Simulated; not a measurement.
Two members of one family (Series GaMe2X), computed with an electronic-structure code in the gas phase. The two geometries come from different levels. Binding counts from free atoms in the multiplicity of their measured ground term, without zero-point energy. The structures are stationary points that may keep the symmetry of their start.

First: GaMe2(NH2) (singlet, charge 0, r2SCAN-D4/def2-SVP geometry).

```xyz
12

Ga   -0.111    0.026   -0.075
C     1.488    1.105   -0.444
H     1.297    1.883   -1.200
H     2.308    0.466   -0.812
H     1.853    1.597    0.473
C    -0.266   -1.397    1.270
H    -1.244   -1.902    1.227
H    -0.142   -0.982    2.285
H     0.523   -2.155    1.135
N    -1.590    0.379   -1.075
H    -1.642    1.091   -1.796
H    -2.475   -0.111   -0.987
```

| level | HOMO (eV) | LUMO (eV) | gap (eV) | binding per atom (eV) |
| --- | --- | --- | --- | --- |
| r2SCAN-D4/def2-TZVP | -5.91 | -0.27 | 5.64 | 3.60 |
| r2SCANh-D4/def2-TZVP | -6.42 | 0.00 | 6.42 | 3.59 |
| B3LYP-D4/6-31G | -6.43 | 0.20 | 6.62 | 3.60 |
| PBE0-D4/def2-SVP | -6.82 | 0.39 | 7.21 | 3.62 |
| ωB97X-V/def2-TZVP | -9.48 | 2.14 | 11.62 | 3.62 |

Second: GaMe2(PH2) (singlet, charge 0, PBE0-D4/def2-SVP geometry).

```xyz
12

Ga    0.000    0.083    0.127
C     0.313   -1.850    0.352
H    -0.637   -2.396    0.451
H     0.880   -2.022    1.283
H     0.886   -2.283   -0.481
C     0.916    1.140   -1.262
H     0.696    0.725   -2.259
H     2.008    1.069   -1.120
H     0.634    2.202   -1.255
P    -1.336    1.172    1.694
H    -2.011    1.994    0.739
H    -2.349    0.166    1.731
```

What does the change do? Estimate second minus first.


```
               level  Δ HOMO (eV)  Δ LUMO (eV)  Δ gap (eV)  Δ binding per atom (eV)
 r2SCAN-D4/def2-TZVP        -0.06        -1.20       -1.14                    -0.19
r2SCANh-D4/def2-TZVP         0.06        -1.20       -1.26                    -0.18
      B3LYP-D4/6-31G         0.02        -1.20       -1.23                    -0.25
    PBE0-D4/def2-SVP         0.10        -1.23       -1.33                    -0.20
   ωB97X-V/def2-TZVP         0.48        -1.16       -1.64                    -0.18
```

Timing: 18 timed runs behind this (inputs of 12 atoms) took 1.1 to 57 s of wall time each (median 6.5 s), on 4 threads of Arm Neoverse V2 or Intel Xeon at 2.5 GHz. Among them: B3LYP-D4/6-31G single point (2 runs), 1.1 to 3.2 s each; PBE0-D4/def2-SVP single point (2 runs), 1.4 to 4.3 s each; r2SCANh-D4/def2-TZVP single point (2 runs), 4.3 to 6.5 s each; r2SCAN-D4/def2-TZVP single point (6 runs), 3.5 to 14 s each; PBE0-D4/def2-SVP relaxation, 24 s; r2SCAN-D4/def2-SVP relaxation, 57 s. Launch command: `dft run in.yaml --threads 4 --pin off --events-out ev --progress --plain --max-ram 3916MiB`. This isn't a like-for-like benchmark. The hosts were shared with other jobs. The program was a development build.
